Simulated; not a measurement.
Reaction (substitution at a C–C bond): `C[CH](C)[Zn][NH2]` + `OC(F)(F)Cl` → `COC(F)(F)Cl` + `C[CH2][Zn][NH2]`

Computed with an electronic-structure code on PBE0-D4/def2-TZVP structures; ΔE is electronic, products minus reactants. CBS: MP2 limit from def2 TZ/QZ plus the TZ coupled-cluster correction, frozen cores. Scalar relativity is left out up to krypton. One conformer a species, not always the lowest.

```csv
level,ΔE (kJ/mol)
SCS-MP2/def2-TZVPP,32.3
CCSD/def2-TZVPP,31.5
```

Question: What does CCSD(T)/CBS give? (Estimate.)

Answer: the program gave: +33.3 kJ/mol. The listed levels differ from it by -1.0, -1.8 kJ/mol.

Largest T1 diagnostic among the species: 0.014.

In def2-TZVPP, CCSD(T) changes the Hartree–Fock value by +13.2 kJ/mol (the triples alone add +1.0 kJ/mol) and MP2 by +18.6 kJ/mol. Leaving LDA and LC-ωPBE aside and taking each functional with its dispersion term where it has one, the values, not all of them listed here, spread over 9.0 kJ/mol, from CAM-B3LYP-D4 to revPBE-D4. LDA lies +3.5 kJ/mol from PBE without D4.

CCSD(T)/CBS has its own doubt, a few kJ/mol, so smaller differences from it don't rank the levels.

Wall times of runs on species here (6 to 14 atoms): revPBE-D4/def2-TZVPP single point (4 runs), 2.2 to 3.6 s each; CCSD(T)/def2-TZVPP single point (2 runs), 87 s to 3.9 min each. They ran on 2 to 4 threads of Arm Neoverse V1. The hosts were shared with other jobs. The program was a development build.
